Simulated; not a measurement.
A set of 12 reactions (hydrogenolysis), with CCSD(T)/CBS values in kJ/mol:

| reaction | ΔE |
| --- | --- |
| `O[Si@H](F)[Si@H](O)F` + H₂ → `O[SiH](F)[SiH2]F` + H₂O | 84.8 |
| `BB(C)[SiH2]F` + H₂ → `BBC` + `F[SiH3]` | -27.3 |
| `C[C@H]1[SiH2][Si@@H]1F` + H₂ → `CC1[SiH2][SiH2]1` + H–F | 95.9 |
| `CCCCCCCCCCO` + H₂ → `CCCCCO` + `CCCCC` | -60.0 |
| `FB[SiH2]Cl` + H₂ → `FB[SiH3]` + HCl | 71.8 |
| `O[Si@H](F)[Si@H](O)F` + H₂ → `O[SiH2][SiH](O)F` + H–F | 122.3 |
| `CC(C)[SiH]` + H₂ → `CC[SiH]` + CH₄ | -70.6 |
| `CC1OB1N` + H₂ → `CC1BO1` + NH₃ | 77.8 |
| `CC(C)(F)F` + H₂ → `CC(F)F` + CH₄ | -40.8 |
| `CCCC(C)O` + H₂ → `CCC(C)O` + CH₄ | -68.8 |
| `[CH3][Al]([SiH3])[Br]` + H₂ → `[CH3][AlH][SiH3]` + HBr | 161.8 |
| `C[S][Zn][NH2]` + H₂ → `[NH2][ZnH]` + CH₃SH | 66.1 |

Gas-phase electronic energies from the program, PBE0-D4/def2-TZVP geometries. CCSD(T)/CBS adds triple-zeta CCSD(T) − MP2 to the extrapolated MP2 energy (def2 sets, frozen cores). This one scheme is used for every species. Functionals use def2-TZVPP. B3LYP here is the variant with VWN-RPA as its local correlation; programs differ in this. For Br outer-core shells are correlated without core-valence functions, which leaves a few kJ/mol of doubt a bond. Scalar relativity is left out up to krypton. Each species was taken in one conformer, which may not be the lowest.

Question: Give the mean, mean absolute and largest difference (level minus CCSD(T)/CBS, kJ/mol) for: PBE-D4, B3LYP-D4, ωB97X-V, PBE, r2SCAN, B3LYP, MP2/def2-TZVPP, SCS-MP2/def2-TZVPP, CCSD(T)/def2-TZVPP, HF/def2-QZVPP, SCS-MP2/def2-QZVPP, HF/CBS(def2), MP2/CBS(def2), CCSD/CBS(def2). (Best estimate.)

Answer: the program gave:
```
             level   mean  mean absolute  largest
            PBE-D4    1.5            5.4     20.5
          B3LYP-D4   -1.0            5.4     -8.5
           ωB97X-V   -1.3            3.1    -10.7
               PBE   -3.7            7.5    -18.2
            r2SCAN    2.5            6.1    -11.5
             B3LYP   -9.1           10.8    -29.4
    MP2/def2-TZVPP    3.2            3.8      9.0
SCS-MP2/def2-TZVPP   -1.9            3.6    -10.5
CCSD(T)/def2-TZVPP   -2.7            2.9    -10.2
     HF/def2-QZVPP  -17.5           19.0    -43.1
SCS-MP2/def2-QZVPP   -0.3            3.0     -9.7
      HF/CBS(def2)  -17.4           19.0    -43.1
     MP2/CBS(def2)    5.9            5.9     11.5
    CCSD/CBS(def2)   -3.9            3.9     -8.6
```

The largest T1 diagnostic in the set is 0.016, for `[NH2][ZnH]` (customary mark 0.02).

CCSD(T)/CBS is a level of theory with its own doubt, and the functionals carry their triple-zeta basis error, so these figures describe this set and don't rank the functionals.

Wall-clock times of runs on species here (2 to 33 atoms): PBE-D4/def2-TZVPP single point (33 runs), 0.1 to 6.5 s each on 2 to 10 threads, plus one NVIDIA H100 GPU for 4 of the runs; B3LYP-D4/def2-TZVPP single point (33 runs), 0.1 to 7.5 s each on 2 to 10 threads, plus one NVIDIA H100 GPU for 4 of the runs; CCSD(T)/def2-QZVPP single point (9 runs), 0.15 to 14 s each on 2 to 4 threads; PBE0-D4/def2-TZVP relaxation (33 runs), 0.15 to 47 s each on 2 to 10 threads, plus one NVIDIA H100 GPU for 4 of the runs; MP2/def2-QZVPP single point (22 runs), 4.9 to 51 s each on 2 to 10 threads, plus one NVIDIA H100 GPU for 4 of the runs; PBE0-D4/def2-TZVP vibrational analysis (24 runs), 0.15 s to 3.9 min each on 2 to 4 threads. They ran on various AMD EPYC, Arm Neoverse and Intel Xeon processors (where recorded). Some hosts and some GPUs were shared with other jobs. The program was a development build.
